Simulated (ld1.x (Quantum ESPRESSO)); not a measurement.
# PBE TM dataset for Co (Z = 27), scalar-relativistic all-electron reference.

| Property | Result |
| --- | --- |
| Element | Co (Z = 27) |
| Generator | ld1.x (Quantum ESPRESSO) 7.5 |
| Type | norm-conserving Troullier–Martins (Kleinman–Bylander form) |
| Functional | PBE |
| Relativity | scalar-relativistic |
| Frozen core | [Ne] |
| Valence charge | 17 |
| Reference configuration | 3s2 3p6 3d7 4s2 4p0 |
| Partial waves | 3s (bound): rc 0.90 bohr; 3p (bound): rc 0.85 bohr; 3d (bound): rc 1.05 bohr |
| Local potential | all-electron potential smoothed inside 0.95 bohr (lloc = -1) |
| Core correction | Bessel-smoothed model core, default radius (core density twice the valence density) |

Occupied shells without a wave of their own: 4s. They enter only through the test configuration that unscreens the potential, and ld1.x also counts them in the model core charge.

All-electron outer shells of the reference configuration (PBE, scalar-relativistic, ld1.x):

```tsv
shell	level (eV)	outermost node (bohr)	outermost maximum (bohr)
2s	-899.00	0.08	0.21
2p	-769.94	–	0.17
3s	-102.40	0.31	0.66
3p	-65.64	0.28	0.68
3d	-8.20	–	0.66
4s	-5.47	0.96	2.32
4p	-1.28	1.05	3.25
```

What the tests gave:

- Cutoffs needed: 200 Ry and over 300 Ry (the cutoffs (Ry, on a coarse ladder) from which the occupation-weighted sum of valence levels, in a spherical-Bessel basis at the reference potential, stays within 10 and 1 mRy of its value at 400 Ry)
- Ghost test: no extra level below or beside the all-electron valence levels (s, p, d, f tested) (spherical-Bessel basis up to 400 Ry, 20 bohr box)
- Largest excitation error: -1336 meV (all-electron minus pseudo) for 3s2 3p6 3d6 4s0 4p0, out of 7 test configurations

ld1.x takes every shell without a wave as core, so the model core holds the 4s electrons as well and exchange and correlation see them twice. This cancels in the reference configuration, but the file is broken for other ones, and its errors say nothing about a proper core correction.

Generation and tests took about 3.3 s on one core of a shared server CPU.
